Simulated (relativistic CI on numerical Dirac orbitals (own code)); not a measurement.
Computed by Dirac-Coulomb-Breit CI, KLI orbitals optimised for each configuration, model QED, unscaled Slater integrals (own radial code, finite nucleus).

Configurations in the expansion (outside the closed core [Kr]): 4d10.4f14.5s, 4d10.4f14.5p, 4d10.4f13.5s2, 4d10.4f14.5d, 4d10.4f14.5f, 4d10.4f13.5s.5p, 4d10.4f14.5g, 4d10.4f13.5s.5d, 4d10.4f14.6s, 4d10.4f14.6p, 4d9.4f14.5s2, 4d10.4f13.5s.5f, 4d10.4f14.6d, 4d10.4f13.5s.6s, 4d9.4f14.5s.5p, 4d10.4f13.5s.6p, 4d10.4f14.6f, 4d10.4f14.7s. Double excitations out of closed p, d and f shells are left out; levels of such configurations are missing from the list, as are those of other unlisted configurations, and high levels can miss mixing partners.

At this charge energies of transitions that change n are usually good to better than 1 %, and those within a shell (Δn = 0) to a few per cent.

Outline of the computed level scheme of Pa XXXI. Lowest level of each configuration: 4d10.4f14.5s 2S_1/2 at 0.000 eV; 4d10.4f14.5p 2P°_1/2 at 66.214 eV; 4d10.4f13.5s2 2F°_7/2 at 138.440 eV; 4d10.4f13.5s.5p 4D_7/2 at 196.066 eV; 4d10.4f14.5d 2D_3/2 at 237.459 eV; 4d10.4f13.5s.5d 4P°_5/2 at 371.023 eV; 4d10.4f14.5f 2F°_5/2 at 375.526 eV.

Some strong electric-dipole decays among the lowest 45 levels: 4d10.4f13.5s.5d 4H°_11/2 → 4d10.4f13.5s.5p 2G_9/2 (7.6e+11 s⁻¹); 4d10.4f14.5d 2D_3/2 → 4d10.4f14.5p 2P°_1/2 (7.6e+11 s⁻¹); 4d10.4f13.5s.5d 2P°_3/2 → 4d10.4f13.5s.5p 2D_5/2 (7.0e+11 s⁻¹); 4d10.4f13.5s.5d 4H°_7/2 → 4d10.4f13.5s.5p 4G_5/2 (6.2e+11 s⁻¹); 4d10.4f13.5s.5p 2F_5/2 → 4d10.4f13.5s2 2F°_5/2 (6.0e+11 s⁻¹); 4d10.4f13.5s.5p 2F_7/2 → 4d10.4f13.5s2 2F°_7/2 (5.9e+11 s⁻¹); 4d10.4f13.5s.5p 2G_7/2 → 4d10.4f13.5s2 2F°_5/2 (5.6e+11 s⁻¹); 4d10.4f14.5f 2F°_5/2 → 4d10.4f14.5d 2D_3/2 (5.4e+11 s⁻¹).

LS names give the leading component of a level, which can be under half, so a name can repeat, a term be missing and a line seem to break the LS rules.

Cost: the run behind this needed 1.4 s of wall time on one thread of Arm Neoverse V1. The host was shared, so the time is rough.
